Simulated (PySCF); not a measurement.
Can point charges reproduce the dipole moment of `C#C/C(=C\C#N)C(=C)C[SiH3]`?

Coordinates (GFN2-xTB, Å) and charges (e) from the PBE0/pcSseg-1 density (PySCF):

```json
{"atom": "C1", "x": "1.563", "y": "1.966", "z": "0.925", "Mulliken": "-0.3220", "IAO": "-0.1854", "Hirshfeld": "-0.0595", "ESP-fitted": "-0.3131"}
{"atom": "C2", "x": "1.231", "y": "0.845", "z": "0.648", "Mulliken": "+0.3834", "IAO": "-0.0374", "Hirshfeld": "-0.0283", "ESP-fitted": "-0.0379"}
{"atom": "C3", "x": "0.870", "y": "-0.487", "z": "0.336", "Mulliken": "-0.1387", "IAO": "+0.0316", "Hirshfeld": "+0.0390", "ESP-fitted": "+0.2546"}
{"atom": "C4", "x": "1.816", "y": "-1.452", "z": "0.432", "Mulliken": "-0.0421", "IAO": "-0.1856", "Hirshfeld": "-0.0244", "ESP-fitted": "-0.5030"}
{"atom": "C5", "x": "3.136", "y": "-1.167", "z": "0.801", "Mulliken": "+0.1016", "IAO": "+0.1429", "Hirshfeld": "+0.0704", "ESP-fitted": "+0.5200"}
{"atom": "N6", "x": "4.224", "y": "-0.953", "z": "1.104", "Mulliken": "-0.2379", "IAO": "-0.2330", "Hirshfeld": "-0.2145", "ESP-fitted": "-0.4852"}
{"atom": "C7", "x": "-0.525", "y": "-0.751", "z": "-0.033", "Mulliken": "-0.3539", "IAO": "+0.0226", "Hirshfeld": "+0.0140", "ESP-fitted": "+0.1028"}
{"atom": "C8", "x": "-0.872", "y": "-1.829", "z": "-0.738", "Mulliken": "-0.0365", "IAO": "-0.3163", "Hirshfeld": "-0.0911", "ESP-fitted": "-0.5158"}
{"atom": "C9", "x": "-1.535", "y": "0.269", "z": "0.379", "Mulliken": "-0.4019", "IAO": "-0.5382", "Hirshfeld": "-0.1555", "ESP-fitted": "-0.3746"}
{"atom": "Si10", "x": "-1.837", "y": "1.552", "z": "-1.009", "Mulliken": "+0.5230", "IAO": "+0.6169", "Hirshfeld": "+0.3142", "ESP-fitted": "+0.4330"}
{"atom": "H11", "x": "1.854", "y": "2.945", "z": "1.165", "Mulliken": "+0.0545", "IAO": "+0.2129", "Hirshfeld": "+0.1058", "ESP-fitted": "+0.2920"}
{"atom": "H12", "x": "1.590", "y": "-2.491", "z": "0.242", "Mulliken": "+0.1341", "IAO": "+0.1838", "Hirshfeld": "+0.0696", "ESP-fitted": "+0.2425"}
{"atom": "H13", "x": "-1.902", "y": "-2.010", "z": "-0.994", "Mulliken": "+0.1150", "IAO": "+0.1567", "Hirshfeld": "+0.0530", "ESP-fitted": "+0.2187"}
{"atom": "H14", "x": "-0.160", "y": "-2.551", "z": "-1.098", "Mulliken": "+0.1205", "IAO": "+0.1512", "Hirshfeld": "+0.0496", "ESP-fitted": "+0.2036"}
{"atom": "H15", "x": "-1.211", "y": "0.778", "z": "1.287", "Mulliken": "+0.1689", "IAO": "+0.1621", "Hirshfeld": "+0.0393", "ESP-fitted": "+0.1259"}
{"atom": "H16", "x": "-2.481", "y": "-0.228", "z": "0.597", "Mulliken": "+0.1618", "IAO": "+0.1620", "Hirshfeld": "+0.0499", "ESP-fitted": "+0.1441"}
{"atom": "H17", "x": "-2.807", "y": "2.527", "z": "-0.509", "Mulliken": "-0.0883", "IAO": "-0.1193", "Hirshfeld": "-0.0770", "ESP-fitted": "-0.1135"}
{"atom": "H18", "x": "-0.584", "y": "2.208", "z": "-1.376", "Mulliken": "-0.0620", "IAO": "-0.1090", "Hirshfeld": "-0.0766", "ESP-fitted": "-0.0926"}
{"atom": "H19", "x": "-2.379", "y": "0.838", "z": "-2.166", "Mulliken": "-0.0794", "IAO": "-0.1184", "Hirshfeld": "-0.0773", "ESP-fitted": "-0.1013"}
```

Q: Form Σ q r in debye for every column and set it beside the full dipole.

A: The full density gives (-4.22, 0.19, -0.76) D, 4.29 D in size; dipole vectors point from the negative to the positive end.

```json
{"scheme": "Mulliken", "μx": "-5.27", "μy": "-0.39", "μz": "-2.26", "size (D)": "5.75", "share of the full size (%)": "134", "angle to the full dipole (°)": "15"}
{"scheme": "IAO", "μx": "-3.73", "μy": "0.98", "μz": "-1.24", "size (D)": "4.06", "share of the full size (%)": "94", "angle to the full dipole (°)": "14"}
{"scheme": "Hirshfeld", "μx": "-2.97", "μy": "0.46", "μz": "-0.65", "size (D)": "3.07", "share of the full size (%)": "72", "angle to the full dipole (°)": "6"}
{"scheme": "ESP-fitted", "μx": "-4.27", "μy": "0.18", "μz": "-0.75", "size (D)": "4.34", "share of the full size (%)": "101", "angle to the full dipole (°)": "0"}
```

Q: Which set comes closest?

A: Length of the difference vector: ESP-fitted 0.05 D, IAO 1.05 D, Hirshfeld 1.29 D, Mulliken 1.92 D. Closest: ESP-fitted. The schemes that divide the density aren't constrained to reproduce the dipole.

Q: What is left for the Hirshfeld atoms' own dipoles?

A: The Hirshfeld atoms' densities add up to the full density, so μ = Σ q r + Σ (atomic dipoles). The atomic dipoles sum to (-4.22, 0.19, -0.76) − (-2.97, 0.46, -0.65) = (-1.25, -0.27, -0.11) D, 1.29 D in size.

Q: With the origin at the mean of the coordinates, (-0.001, 0.000, 0.000) Å, which are the largest single terms, by size, of the Hirshfeld dipole along the direction of the full one?

A: N6 +4.52, Si10 +3.09, C5 -1.11, H17 -1.09, C9 -1.09 D; all 19 atoms together +3.05 D. The single terms depend on the origin, their sum doesn't.

Q: Give the size of the full dipole in other units.

A: 4.29 D = 1.689 au = 0.894 e·Å = 14.32 × 10⁻³⁰ C·m.

One conformer (not necessarily the lowest) at the GFN2-xTB geometry, without solvent, vibrations or thermal averaging.

Conformer computed: `[CH:1]#[C:2]/[C:3](=[CH:4]\[C:5]#[N:6])[C:7](=[CH2:8])[CH2:9][SiH3:10]`: C2–C3–C7–C8 158°, C3–C7–C9–Si10 93°.

Run time: the PBE0/pcSseg-1 NMR shielding run behind this (19 atoms in its input) took 1.9 min on one thread of Arm Neoverse N1, with a peak memory of 1 GiB. The host was shared, so the time is rough.
